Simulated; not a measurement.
Reactions of `O[SiH2]C(O)O`.

Isolated molecules relaxed with PBE0-D4/def2-TZVP; ΔE leaves out vibrations. CBS: MP2 limit from def2 TZ/QZ plus the TZ coupled-cluster correction, frozen cores. This one scheme is used for every species. Functionals use def2-TZVPP. For Ga, Ge outer-core shells are correlated without core-valence functions, which leaves a few kJ/mol of doubt a bond. Scalar relativity is left out up to krypton. One conformer a species, not always the lowest.

| reaction | HF/CBS(def2) (kJ/mol) | B2PLYP (kJ/mol) | CCSD/CBS(def2) (kJ/mol) | ωB97M-V (kJ/mol) | CCSD(T)/CBS(def2) (kJ/mol) |
| --- | --- | --- | --- | --- | --- |
| `O[SiH2]C(O)O` + `C[S][GeH2][CH3]` → `C[SiH2]C(O)O` + `C[S][GeH2][OH]` | 59 | 55 | 60 | 56 | 58 |
| `O[SiH2]C(O)O` + `[NH2][GaH][OH]` → `O[SiH2][GaH][OH]` + `NC(O)O` | 41 | 37 | 40 | 33 | 40 |
| `O[SiH2]C(O)O` + `N#CO` → `N#COC(O)O` + silanol | -13 | 0 | 9 | 4 | 7 |
| `O[SiH2]C(O)O` + CH₃NH₂ → `CNC(O)O` + silanol | -12 | 1 | 1 | 2 | 2 |

Largest T1 diagnostic: 0.014, for `O[SiH2][GaH][OH]`.

Wall times of runs on species here: CCSD(T)/def2-TZVPP single point (12 runs), 2.5 s to 4.3 min each. They ran on 2 to 4 threads of various AMD EPYC, Arm Neoverse and Intel Xeon processors (where recorded), plus one NVIDIA H100 GPU for one of the runs. Some shared hosts and GPUs; development build.
